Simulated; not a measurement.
Q: Coulomb parameter of the 5d shell of the platinum ion Pt2+ in the model configuration [Xe] 4f14 5d6.5 6s1.5, as a second difference U = [E(n + 0.5) + E(n - 0.5) - 2 E(n)] / (0.5)^2 with all orbitals relaxed. "Bare": the charge of the atom changes with n. "Screened": the 6s shell takes up the change at fixed total charge, which measures U(5d,5d) + U(6s,6s) - 2 U(5d,6s). Calculated with a radial shooting solver on a logarithmic mesh with Libxc functionals: Dirac Kohn-Sham, PBE, spin-unpolarised, spherical densities, finite nucleus; open shells are shared between the two j in proportion to 2j + 1; Fermi nuclear charge, rms radius 5.427 fm. Estimate both.

A: U(bare) = 12.710 eV, U(screened by 6s) = 1.309 eV.

Cost: 5 timed runs behind this needed 0.12 to 0.16 s of wall time each (median 0.16 s), on one thread (processor not recorded).
